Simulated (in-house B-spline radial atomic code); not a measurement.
The outermost shell (largest non-relativistic mean radius) with and without relativity; Dirac values are averaged over j. Computed with a radial B-spline atomic code at the basis-set limit: non-relativistic Hartree-Fock and Dirac-Hartree-Fock, averages of the configuration (point nuclei without relativity, finite nuclei with it).

For ions that NIST doesn't list, the configuration is carried over from the isoelectronic series.

| ion | configuration | outermost shell | radius non-relativistic (bohr) | radius Dirac (bohr) | radius change (%) | level non-relativistic (eV) | level Dirac (eV) | spin-orbit splitting (eV) |
| --- | --- | --- | --- | --- | --- | --- | --- | --- |
| Cu5+ | [Ar] 3d6 | 3d | 0.75726 | 0.75953 | 0.29903 | -109.807 | -109.23 | 0.39027 |
| Ag5+ | [Kr] 4d6 | 4d | 1.1491 | 1.1558 | 0.58751 | -86.900 | -85.993 | 0.77729 |
| Au5+ | [Xe] 4f14 5d6 | 5d | 1.3221 | 1.335 | 0.97736 | -79.509 | -77.719 | 2.1007 |
| Rg5+ | [Rn] 5f14 6d5 7s1 | 7s | 2.5009 | 2.0653 | -17.416 | -51.361 | -63.477 | - |

Time and hardware: 8 timed runs behind this needed 0.05 to 1.7 s of wall time each (median 0.64 s), on one thread (processor not recorded).
